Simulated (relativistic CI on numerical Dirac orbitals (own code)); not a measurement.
**Energy levels of Cf⁶⁶⁺**

Method of calculation: Dirac-Coulomb-Breit CI, orbitals from a KLI potential per configuration, model QED, unscaled Slater integrals (own radial code, finite nucleus).

Configurations in the expansion (outside the closed core [Ar] 3d10): 4s2 4p2, 4s2 4p 4d, 4s 4p3, 4s2 4d2, 4p4, 4s2 4p 4f, 4s 4p2 4d, 4s2 4f2, 4s 4p2 4f, 4p2 4d2, 4s2 4d 4f, 4s 4p 4d2, 4p3 4d, 4p2 4f2, 4s 4p 4d 4f, 4p3 4f, 4s 4p 4f2, 4s2 4d 5s, 4p2 4d 4f, 4s2 4p 5s, 4s2 4f 5s, 4s2 4p 5p, 4s 4p 4d 5s, 4p3 5s, 4s2 4p 5d, 4s 4p2 5s, 4s 4p 4f 5s, 4s2 4p 5f, 4p2 4d 5s, 4s2 4p 5g, 4s 4p2 5p, 4s2 5s2, 4p2 4f 5s, 4s 4p2 5d, 4s 4p2 5f, 4s2 4p 6s. Levels of other configurations are missing.

The lowest level is 4s2 4p2 3P_0, with 68 % of that term; Hund's rules for 4s2 4p2 give 3P with J = 0, in agreement.

```
No.      Configuration  Term  J   E (eV)    %  Landé g
  1            4s2 4p2    3P  0     0.00   68         
  2            4s2 4p2    3P  1   435.07  100    1.491
  3            4s2 4p2    1D  2   441.34   65    1.160
  4        4s 4p3(2P°)   3P°  2   601.03   48    1.511
  5        4s 4p3(2D°)   3D°  1   622.98   29    1.108
  6          4s2 4p 4d   3F°  2   675.65   75    0.753
  7          4s2 4p 4d   3D°  1   706.18   48    0.844
  8          4s2 4p 4d   3P°  2   778.78   47    1.283
  9          4s2 4p 4d   3F°  3   780.40   49    1.104
 10  4s 4p2(1S)<2S> 4d    3D  1   843.90   47    0.463
 11  4s 4p2(1S)<2S> 4d    3D  2   850.14   30    1.115
 12            4s2 4p2    3P  2   881.41   65    1.318
 13            4s2 4p2    1S  0   895.30   67         
 14  4s 4p2(1S)<2S> 4d    3D  3   942.97   37    1.334
 15  4s 4p2(3P)<4P> 4d    3F  2   955.45   26    1.035
 16        4s 4p3(2D°)   3D°  2  1028.41   49    1.550
 17          4s2 4p 4f    3G  3  1035.94   73    0.815
 18        4s 4p3(2D°)   3D°  3  1042.65   97    1.318
 19          4s2 4p 4f    3F  2  1045.87   46    0.877
 20        4s 4p3(2P°)   3P°  0  1050.91   95         
 21        4s 4p3(2P°)   3P°  1  1063.70   42    1.300
 22        4s 4p3(2D°)   1D°  2  1065.24   70    1.084
 23        4s 4p3(4S°)   3S°  1  1067.99   36    1.335
 24          4s2 4p 4f    3D  3  1069.15   52    1.195
 25          4s2 4p 4f    3G  4  1069.56   42    1.076
 26          4s2 4p 4d   3D°  2  1136.51   49    1.051
 27          4s2 4p 4d   3F°  3  1138.27   49    1.075
 28          4s2 4p 4d   3P°  0  1139.19   94         
 29          4s2 4p 4d   3P°  1  1139.34   53    1.093
 30  4s 4p2(1S)<2S> 4f   3F°  2  1205.70   45    0.643
 31          4s2 4p 4d   3F°  4  1207.22   99    1.240
 32  4s 4p2(1S)<2S> 4f   3F°  3  1207.72   30    1.057
 33          4s2 4p 4d   3P°  2  1216.12   43    1.222
 34                4p4    3P  2  1229.99   58    1.302
 35          4s2 4p 4d   3D°  3  1233.85   64    1.209
 36  4s 4p2(1S)<2S> 4f   3F°  4  1235.23   39    1.251
 37          4s2 4p 4d   1P°  1  1239.00   62    1.070
 38  4s 4p2(3P)<4P> 4f   3G°  3  1241.06   25    1.011
 39                4p4    1S  0  1242.58   54         
 40  4s 4p2(3P)<4P> 4d    5D  1  1264.10   50    1.116
 41  4s 4p2(3P)<4P> 4d    5D  0  1264.23   78         
 42  4s 4p2(3P)<4P> 4d    5F  2  1265.21   43    1.072
 43  4s 4p2(3P)<4P> 4d    5F  3  1269.45   42    1.121
 44  4s 4p2(1D)<2D> 4d    3G  4  1282.59   33    1.148
 45  4s 4p2(3P)<2P> 4d    3F  2  1293.82   62    0.919
 46  4s 4p2(3P)<4P> 4d    3D  3  1298.78   28    1.173
 47  4s 4p2(1D)<2D> 4d    3P  1  1300.02   20    1.271
 48  4s 4p2(1D)<2D> 4d    3D  2  1302.02   31    1.362
 49  4s 4p2(3P)<2P> 4d    3D  1  1303.61   38    1.189
 50  4s 4p2(1D)<2D> 4d    3G  3  1303.92   34    1.033
 51  4s 4p2(1D)<2D> 4d    3D  1  1323.81   40    0.987
 52  4s 4p2(3P)<2P> 4d    3F  2  1327.02   31    0.991
 53  4s 4p2(1D)<2D> 4d    3P  0  1327.95   70         
 54  4s 4p2(3P)<4P> 4d    5D  4  1349.06   47    1.383
 55  4s 4p2(1D)<2D> 4d    3G  5  1365.31   62    1.262
 56  4s 4p2(3P)<4P> 4d    3P  2  1366.32   35    1.369
 57  4s 4p2(3P)<4P> 4d    3F  3  1374.89   41    1.273
 58  4s 4p2(1D)<2D> 4d    3D  3  1381.64   62    1.299
 59  4s 4p2(3P)<4P> 4d    3P  1  1382.76   35    1.153
 60  4s 4p2(1D)<2D> 4d    1G  4  1385.07   39    1.155
 61  4s 4p2(1D)<2D> 4d    1D  2  1385.64   26    1.069
 62  4s 4p2(3P)<2P> 4d    3D  3  1392.34   42    1.235
 63            4s2 4d2    3F  2  1392.87   57    0.827
 64  4s 4p2(3P)<2P> 4d    3F  4  1395.01   57    1.172
 65  4s 4p2(3P)<4P> 4d    3D  1  1396.44   39    0.926
 66  4s 4p2(1D)<2D> 4d    3P  0  1405.42   32         
 67  4s 4p2(1D)<2D> 4d    3S  1  1405.88   29    1.335
 68  4s 4p2(1D)<2D> 4d    1S  0  1407.30   35         
 69  4s 4p2(1D)<2D> 4d    3D  2  1407.93   41    1.160
 70  4s 4p2(1D)<2D> 4d    1F  3  1409.97   45    1.064
```

Energies count from the lowest computed level; ° marks odd parity. Percentages are summed over parent terms; the parents shown are those of the largest component, closed shells are left out there, and <> holds an intermediate term.

The mean weight of the leading LS term, summed over parents, in these 70 levels is 50 %, and that of the leading jj configuration (from the same eigenvectors) 95 %, so jj coupling describes them better and the LS labels are nominal.

At this charge energies of transitions that change n are usually good to better than 1 %, and those within a shell (Δn = 0) to a few per cent.

LS names give the leading component of a level, which can be under half, so a name can repeat, a term be missing and a line seem to break the LS rules.

The run behind this took 2.4 s of wall time on one thread (processor not recorded).
